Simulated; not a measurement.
Reactions of CH6GeTe, SMILES `[GeH3][CH2][TeH]`.

Isolated molecules relaxed with PBE0-D4/def2-TZVP; ΔE leaves out vibrations. CBS: MP2 limit from def2 TZ/QZ plus the TZ coupled-cluster correction, frozen cores. This one scheme is used for every species. Elements past krypton have def2 core potentials. For Ge, Te outer-core shells are correlated without core-valence functions, which leaves a few kJ/mol of doubt a bond. Scalar relativity is left out up to krypton. One conformer a species, not always the lowest.

```tsv
reaction	CCSD(T)/CBS(def2) (eV)
`[GeH3][CH2][TeH]` + `C[CH2][AlH2]` → `[AlH2][CH2]C[TeH]` + `[CH3][GeH3]`	-0.08
`[GeH3][CH2][TeH]` + NH₃ → `NC[TeH]` + GeH₄	0.77
`[GeH3][CH2][TeH]` + `NC1=NC1F` → `FC1N=C1[TeH]` + `N[CH2][GeH3]`	?
`[GeH3][CH2][TeH]` + `[NH2][AlH][SiH2]O` → `[NH2][AlH][SiH2][TeH]` + `O[CH2][GeH3]`	?
`[GeH3][CH2][TeH]` + `N[SiH2]SS` → `N[SiH2][S][GeH3]` + `SC[TeH]`	-0.45
`[GeH3][CH2][TeH]` + `N[SiH3]` → `N[SiH2][TeH]` + `[CH3][GeH3]`	-1.08
`[GeH3][CH2][TeH]` + `C=N` → `C=NC[TeH]` + GeH₄	0.41
`[GeH3][CH2][TeH]` + CH₃NH₂ → `CN[CH2][GeH3]` + H₂Te	0.45
`[GeH3][CH2][TeH]` + `FCCl` → `FC(Cl)[TeH]` + `[CH3][GeH3]`	?
`[GeH3][CH2][TeH]` + `C=S` → `S=C[CH2][GeH3]` + H₂Te	-0.23
```

**Question.** Fill in the missing values. (An estimate is asked.)

**Answer.** Computed: `[GeH3][CH2][TeH]` + `NC1=NC1F` → `FC1N=C1[TeH]` + `N[CH2][GeH3]`: +0.66 eV; `[GeH3][CH2][TeH]` + `[NH2][AlH][SiH2]O` → `[NH2][AlH][SiH2][TeH]` + `O[CH2][GeH3]`: +0.80 eV; `[GeH3][CH2][TeH]` + `FCCl` → `FC(Cl)[TeH]` + `[CH3][GeH3]`: +0.18 eV.

Largest T1 diagnostic: 0.016, for `C=S`.

Wall-clock times of runs on species here (3 to 13 atoms): PBE0-D4/def2-TZVP relaxation (26 runs), 1.4 s to 3.9 min each; PBE0-D4/def2-TZVP vibrational analysis (23 runs), 1.5 s to 6.4 min each. They ran on 2 to 4 threads of various AMD EPYC, Arm Neoverse and Intel Xeon processors (where recorded). Some hosts were shared, so the times are rough. The program was a development build.
